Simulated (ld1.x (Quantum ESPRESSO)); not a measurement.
## Scattering properties, PAW potential for Sr (Z = 38)

- Element: Sr
- Generator: ld1.x (Quantum ESPRESSO) 7.5
- Type: PAW
- Functional: LDA (PZ)
- Relativity: fully relativistic
- Frozen core: [Ar] 3d10
- Valence charge: 10
- Reference configuration: 4s2 4p6 4d0.5 5s1.5 5p0
- Partial waves: 4s (bound): rcut 1.75, rcutus 1.90 bohr; 5s (bound): rcut 1.75, rcutus 1.90 bohr; 4p (bound): rcut 2.15, rcutus 2.80 bohr; 5p (bound, empty): rcut 2.15, rcutus 2.80 bohr; 4d (bound): rcut 2.35, rcutus 3.10 bohr; 4d channel at 0.25 Ry: rcut 2.35, rcutus 3.10 bohr
- Local potential: all-electron potential smoothed inside 3.05 bohr (lloc = -2)
- Core correction: a·sin(br)/r model core, default radius (ld1.x builds one for every PAW set, though the input has nlcc=.false.)
- Augmentation charge: PSQ, inside the norm-conserving radii

Open shells are filled in proportion to 2j + 1 (rel_dist='average').

The phase is arctan(r·u′/u) with u = r·R(r), unwrapped; energies in Ry, scanned from -5 to 5 Ry. A pole is an energy at which the radial function vanishes at the test radius. The pseudo phase is shifted by a multiple of π to meet the all-electron one at the reference energy, and phase errors are pseudo minus all-electron; the curves can meet again beyond the range given. Levels narrower than the energy grid can be missing from the lists of poles.

**Question.** For each channel, where are the poles, and over which energies does the pseudopotential scatter like the atom?

**Answer.**

```json
{"channel": "s", "radius (bohr)": "3.34", "reference energy (Ry)": "-0.26", "poles, all-electron": "-2.94, 1.50", "poles, pseudo": "-2.94, 1.50", "unbroken range about the reference energy with phases within 0.05 rad": "below 3.6", "phase error 1 Ry above the reference energy (rad)": "-0.000"}
{"channel": "p1/2", "radius (bohr)": "3.34", "reference energy (Ry)": "-0.10", "poles, all-electron": "-1.64, 2.31", "poles, pseudo": "-1.64, 2.27", "unbroken range about the reference energy with phases within 0.05 rad": "below 4.1", "phase error 1 Ry above the reference energy (rad)": "-0.003"}
{"channel": "p3/2", "radius (bohr)": "3.34", "reference energy (Ry)": "-0.09", "poles, all-electron": "-1.54, 2.39", "poles, pseudo": "-1.54, 2.35", "unbroken range about the reference energy with phases within 0.05 rad": "below 4.0", "phase error 1 Ry above the reference energy (rad)": "-0.004"}
{"channel": "d3/2", "radius (bohr)": "3.34", "reference energy (Ry)": "-0.09", "poles, all-electron": "0.42, 4.03", "poles, pseudo": "0.42, 4.99", "unbroken range about the reference energy with phases within 0.05 rad": "below 1.5", "phase error 1 Ry above the reference energy (rad)": "+0.003"}
{"channel": "d5/2", "radius (bohr)": "3.34", "reference energy (Ry)": "-0.08", "poles, all-electron": "0.43, 4.05", "poles, pseudo": "0.43", "unbroken range about the reference energy with phases within 0.05 rad": "below 1.5", "phase error 1 Ry above the reference energy (rad)": "+0.003"}
```

The ghost test of this file was not conclusive.

Phases in the d5/2 channel:

```
E (Ry)  all-electron  pseudo
 -5.00         1.436   1.438
 -4.74         1.432   1.434
 -4.48         1.428   1.430
 -4.22         1.423   1.425
 -3.96         1.419   1.420
 -3.70         1.413   1.415
 -3.44         1.407   1.409
 -3.18         1.400   1.402
 -2.92         1.392   1.394
 -2.66         1.383   1.385
 -2.40         1.373   1.375
 -2.14         1.360   1.362
 -1.88         1.345   1.346
 -1.62         1.325   1.326
 -1.36         1.298   1.300
 -1.10         1.261   1.262
 -0.84         1.201   1.202
 -0.58         1.086   1.087
 -0.32         0.758   0.758
 -0.06        -0.599  -0.599
  0.20        -1.381  -1.381
  0.46        -1.587  -1.587
  0.72        -1.696  -1.695
  0.98        -1.788  -1.784
  1.24        -1.901  -1.886
  1.50        -2.087  -2.037
  1.76        -2.520  -2.320
  2.02        -3.474  -2.936
  2.28        -4.132  -3.729
  2.54        -4.384  -4.151
  2.80        -4.505  -4.344
  3.06        -4.576  -4.449
  3.32        -4.625  -4.515
  3.58        -4.662  -4.560
  3.84        -4.691  -4.593
  4.10        -4.717  -4.619
  4.36        -4.741  -4.640
  4.62        -4.764  -4.657
  4.88        -4.789  -4.672
```

Timing: the run behind this needed 2.7 s (wall time) on one thread (processor not recorded).
